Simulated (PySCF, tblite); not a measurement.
Isomers of C6H4F3P. Calculated harmonic vibrations of the isolated species, GFN2-xTB (tblite), most abundant isotopes, no scaling. Errors from tens to a few hundred cm⁻¹ against measured bands are possible. One conformer each.

Electronic energies: PBE0/pcSseg-1 single points on the GFN2-xTB geometries (PySCF, gas phase).

```
            SMILES  electronic energy, lowest = 0 (kJ/mol)
  FC(F)(F)c1cccpc1                                     0.8
C#CP(C#CC)C(F)(F)F                                   376.0
  FC(F)(F)c1ccpcc1                                     0.0
  FC(F)(F)c1ccccp1                                     3.4
```

Q: How do GFN2-xTB zero-point energies change the relative energies?

A: 
```csv
SMILES,ZPE (kJ/mol),of it from modes above 1550 cm⁻¹,electronic (kJ/mol),"with ZPE, lowest = 0 (kJ/mol)",lowest mode (cm⁻¹),rings
FC(F)(F)c1ccpcc1,223.4,82.6,0.0,0.0,6,1
FC(F)(F)c1cccpc1,223.5,82.7,0.8,0.9,7i,1
FC(F)(F)c1ccccp1,223.6,82.7,3.4,3.7,18,1
C#CP(C#CC)C(F)(F)F,206.7,101.2,376.0,359.4,16,0
```

The zero-point energies span 16.9 kJ/mol, from `C#CP(C#CC)C(F)(F)F` to `FC(F)(F)c1ccccp1`. Slightly imaginary modes are left out of the zero-point energy: `FC(F)(F)c1cccpc1` 7.1i cm⁻¹. The order is unchanged.

Q: And how do the electronic energies of GFN2-xTB itself compare?

A: `FC(F)(F)c1ccpcc1` 5.4; `FC(F)(F)c1cccpc1` 6.3; `FC(F)(F)c1ccccp1` 0.0; `C#CP(C#CC)C(F)(F)F` 310.6 kJ/mol, lowest = 0. Against the energies above, taken from the same isomer `FC(F)(F)c1ccpcc1`, the largest difference is 70.8 kJ/mol.

Wall time of the runs with 14 atoms in the input, where recorded: PBE0/pcSseg-1 NMR shielding in PySCF (4 runs), 32 s to 1.9 min each. They ran on one thread of Arm Neoverse N1 or Arm Neoverse V1 (where recorded). Some hosts were shared with other jobs.
